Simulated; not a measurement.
Consider the ligand exchange at the Si–O bond: `[SiH3][O][Mg][O][SiH3]` + `C[SiH](O)S` → `C[SiH](S)O[SiH3]` + `[OH][Mg][O][SiH3]`.

Computed with an electronic-structure code on PBE0-D4/def2-TZVP structures; ΔE is electronic, products minus reactants. CCSD(T)/CBS is the MP2 limit (def2-TZVPP, def2-QZVPP) plus CCSD(T) − MP2 in def2-TZVPP, frozen cores. Functionals use def2-TZVPP. B3LYP here is the variant with VWN-RPA as its local correlation; programs differ in this. For Mg outer-core shells are correlated without core-valence functions, which leaves a few kJ/mol of doubt a bond. Each species was taken in one conformer, which may not be the lowest.

`[SiH3][O][Mg][O][SiH3]`:

```xyz
11

Si   -1.792   -1.023   -2.698
O    -0.936   -0.533   -1.422
Mg    0.005    0.005   -0.005
O     0.946    0.542    1.411
Si    1.791    1.022    2.699
H    -1.241   -0.461   -3.966
H    -1.778   -2.510   -2.819
H    -3.216   -0.591   -2.592
H     2.935    1.893    2.301
H     0.938    1.799    3.645
H     2.347   -0.144    3.445
```

`C[SiH](O)S`:

Z-matrix (Å, degrees):
```
C
Si 1 1.852
H 1 1.092 2 110.6
H 1 1.093 2 110.2 3 120.2
H 1 1.092 2 110.7 3 -120.3
O 2 1.646 1 105.8 3 -177.6
S 2 2.141 1 113.0 3 59.5
H 2 1.487 1 112.4 3 -55.4
H 6 0.959 2 116.8 1 -171.3
H 7 1.345 2 94.6 1 54.7
```

`C[SiH](S)O[SiH3]`:

Cartesian coordinates in Å:
```
C 0.961 -1.859 0.005
Si -0.170 -0.599 -0.749
S 1.066 0.701 -1.918
O -0.969 0.235 0.411
Si -0.843 1.627 1.268
H 0.397 -2.522 0.666
H 1.436 -2.466 -0.769
H 1.745 -1.376 0.594
H -1.205 -1.210 -1.616
H 0.034 1.333 -2.501
H 0.494 1.732 1.909
H -1.053 2.803 0.385
H -1.893 1.602 2.316
```

`[OH][Mg][O][SiH3]`:

Cartesian coordinates in Å:
```
O -1.341 2.139 -2.171
Mg -0.621 1.005 -1.041
O 0.073 -0.131 0.154
Si 0.700 -1.154 1.229
H -1.547 2.644 -2.945
H 0.582 -2.569 0.766
H 2.148 -0.879 1.462
H 0.006 -1.054 2.546
```

```json
{"level": "B3LYP-D4", "ΔE (kcal/mol)": "3.3"}
{"level": "PBE0", "ΔE (kcal/mol)": "5.2"}
{"level": "CCSD(T)/def2-TZVPP", "ΔE (kcal/mol)": "4.7"}
{"level": "MP2/CBS(def2)", "ΔE (kcal/mol)": "4.7"}
```

Q: What does CCSD(T)/CBS give? (Best estimate.)

A: Computed: +5.1 kcal/mol. The listed levels differ from it by -1.8, 0.1, -0.4, -0.4 kcal/mol.

Largest T1 diagnostic among the species: 0.011.

The D4 term adds −1.8 kcal/mol with B3LYP and −1.1 kcal/mol with PBE0; it sums over pairs of atoms, weighted by their polarisabilities, and B3LYP, whose exchange is more repulsive, gets the larger term.

CCSD(T)/CBS has its own doubt, a few kJ/mol and more with outer-core shells, so smaller differences from it don't rank the levels.

Wall times of runs on species here (8 to 13 atoms): PBE0-D4/def2-TZVPP single point (4 runs), 1.6 to 6.5 s each; B3LYP-D4/def2-TZVPP single point (4 runs), 2.4 to 10 s each; MP2/def2-QZVPP single point (4 runs), 9 to 42 s each; PBE0-D4/def2-TZVP relaxation (4 runs), 12 s to 6.5 min each; PBE0-D4/def2-TZVP vibrational analysis (3 runs), 53 s to 2.5 min each; CCSD(T)/def2-TZVPP single point (4 runs), 52 s to 6.6 min each. They ran on 2 to 4 threads of Arm Neoverse V1 or Arm Neoverse V2. The hosts were shared with other jobs. The program was a development build.
